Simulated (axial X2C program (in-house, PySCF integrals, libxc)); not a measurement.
Spin–orbit effects down a group: molecules with Be (ions), PBE0

Calculated with an in-house relativistic program for diatomic molecules, spin-free (one-electron X2C) or two-component (2c: spin–orbit coupling with atomic mean-field Coulomb and Gaunt terms, which also bring small scalar terms), in Dyall basis sets with cores contracted in-house; open shells are unrestricted.

Basis sets: At dyall-acv3z, Be dyall-av3z, Br dyall-acv3z, Cl dyall-av3z, F dyall-av3z, I dyall-acv3z.

| molecule | spin-free state | Re (Å) | ωe (cm⁻¹) | De (eV) | 2c state | Re 2c (Å) | ωe 2c (cm⁻¹) | De 2c (eV) |
| --- | --- | --- | --- | --- | --- | --- | --- | --- |
| BeF⁻ | M_S = 0, Λ = 0 | 1.404 | 1081.3 | 3.81 | Ω = 0 | 1.404 | 1081.4 | 3.82 |
| BeCl⁻ | M_S = 0, Λ = 0 | 1.923 | 582.1 | 1.75 | Ω = 0 | 1.923 | 582.1 | 1.75 |
| BeBr⁻ | M_S = 0, Λ = 0 | 2.124 | 441.0 | 1.35 | Ω = 0 | 2.125 | 440.5 | 1.35 |
| BeI⁻ | M_S = 0, Λ = 0 | 2.464 | 309.2 | 0.91 | Ω = 0 | 2.467 | 307.2 | 0.91 |
| BeAt⁻ | M_S = 0, Λ = 0 | 2.581 | 281.3 | 0.85 | Ω = 0 | 2.614 | 268.7 | 0.84 |

Fragments in 2c: F- + Be, Cl- + Be, Br- + Be, I- + Be, At- + Be. Each entry is the lowest single determinant of a limited PBE0 search at one distance. De goes to single-determinant-based atoms at the same level (for ions the charge split of lowest energy) and is withheld (n/a) where an atom does not fit its ground term or J level. Main or longest-lived isotopes.

Cost: 10 timed runs behind this (inputs of 2 atoms) needed 3 to 12 s of wall time each (median 4.5 s), on one thread of Arm Neoverse V1 or Arm Neoverse V2. The hosts were shared with other jobs, which can slow a run.
